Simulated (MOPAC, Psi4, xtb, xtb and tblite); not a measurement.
Torsional profile of SMILES CO/C=C\[Si](C)(C)C. Scanned: dihedral C1–O2–C3–C4; all other coordinates were relaxed at GFN2-xTB. Points at φ and −φ are mirror images. Heavy atoms are numbered in the order of the SMILES CO/C=C\[Si](C)(C)C, hydrogens after them in the order of the atoms that carry them; the mirror image has the same energies with the sign of each dihedral reversed.

- GFN1-xTB // GFN2-xTB (xtb)
- PM3, restricted, heats of formation // GFN2-xTB (MOPAC)
- GFN2-xTB (xtb and tblite)
- PBE-D3(BJ)/def2-SVP // GFN2-xTB (Psi4)

Energies relative to the lowest point of each profile, in mEh:

| φ / ° | GFN1-xTB | PM3 | GFN2-xTB |
|---|---|---|---|
| -150 | 0.9 | 1.3 | 0.8 |
| -120 | 4.2 | 2.6 | 3.8 |
| -90 | 8.7 | 4.0 | 8.2 |
| -60 | 9.3 | 2.7 | 8.4 |
| -30 | 4.8 | 0.9 | 4.3 |
| 0 | 3.5 | 0.0 | 2.3 |
| 30 | 4.8 | 0.9 | 4.3 |
| 60 | 9.3 | 2.7 | 8.4 |
| 90 | 8.7 | 4.0 | 8.2 |
| 120 | 4.2 | 2.6 | 3.8 |
| 150 | 0.9 | 1.3 | 0.8 |
| 180 | 0.0 | 0.6 | 0.0 |

Q: Estimate the PBE-D3(BJ)/def2-SVP values at these points.

A: -150: 0.7; -120: 3.9; -90: 9.4; -60: 10.4; -30: 5.9; 0: 4.4; 30: 5.9; 60: 10.4; 90: 9.4; 120: 3.9; 150: 0.7; 180: 0.0 (mEh).
